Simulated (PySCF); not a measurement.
**Whose spectrum? (photoacid generator cation)**

All values: TDDFT PBE0/def2-SVP, gas phase, PySCF SCF with an in-house response code, fitting set def2-universal-JFIT up to Ne and JKFIT beyond, grid level 1 (kernel 0), vertical, one conformer each, geometries GFN2-xTB; core orbitals frozen in the response, virtual orbitals above 1.5 Eh left out. The lowest 6 singlets were sought, and the brightest is taken among them. The runs took 3 to 60 CPU minutes each on shared server CPUs.

Some members have dark charge-transfer states, which this functional places too low. Spin-orbit coupling is left out, which matters for the heavier atoms here.

One system has its HOMO at -10.28 eV, its LUMO at -5.45 eV and these singlet states:

```csv
state,eV,f
S1,3.79,0.003
S2,3.95,0.016
S3,4.16,0.003
S4,4.24,0.001
S5,4.39,0.045
S6,4.45,0.046
```

Problem. Which is it?
A. CC(C)(C)c1c[c]([Sn]([CH3])([CH3])[CH3])c([I+]c2[c]([Sn]([CH3])([CH3])[CH3])cc(C(C)(C)C)c[c]2[Sn]([CH3])([CH3])[CH3])[c]([Sn]([CH3])([CH3])[CH3])c1 ([C32H58ISn4]+)
B. CC(C)(C)c1ccc([I+]c2ccc(C(C)(C)C)[c]([Sn]([CH3])([CH3])[CH3])c2)cc1 ([C23H34ISn]+)
C. CC(C)(C)c1c(F)cc([I+]c2cc(F)c(C(C)(C)C)c(F)c2)cc1F ([C20H22F4I]+)
D. CC(C)(C)c1ccc([I+]c2ccc(C(C)(C)C)c(-c3cccs3)c2)cc1 ([C24H28IS]+)
E. CSc1c(C(C)(C)C)ccc([I+]c2ccc(C(C)(C)C)cc2)c1B(C)C ([C23H33BIS]+)

Solution. E.

Problem. How do the candidates compare?

Solution. 
| system | HOMO / eV | LUMO / eV | S1 / eV | f(S1) | brightest state sought / eV |
| --- | --- | --- | --- | --- | --- |
| CC(C)(C)c1c(F)cc([I+]c2cc(F)c(C(C)(C)C)c(F)c2)cc1F | -10.93 | -6.40 | 3.47 | 0.001 | 3.72 |
| CC(C)(C)c1c[c]([Sn]([CH3])([CH3])[CH3])c([I+]c2[c]([Sn]([CH3])([CH3])[CH3])cc(C(C)(C)C)c[c]2[Sn]([CH3])([CH3])[CH3])[c]([Sn]([CH3])([CH3])[CH3])c1 | -9.75 | -5.16 | 3.45 | 0.001 | 3.90 |
| CC(C)(C)c1ccc([I+]c2ccc(C(C)(C)C)[c]([Sn]([CH3])([CH3])[CH3])c2)cc1 | -10.03 | -5.60 | 3.57 | 0.004 | 3.86 |
| CC(C)(C)c1ccc([I+]c2ccc(C(C)(C)C)c(-c3cccs3)c2)cc1 | -9.24 | -5.81 | 2.80 | 0.017 | 3.89 |
| CSc1c(C(C)(C)C)ccc([I+]c2ccc(C(C)(C)C)cc2)c1B(C)C | -10.28 | -5.45 | 3.79 | 0.003 | 4.45 |

Hardware used for the timed run behind this: 4 threads of Arm Neoverse V1. The host was shared with other jobs.
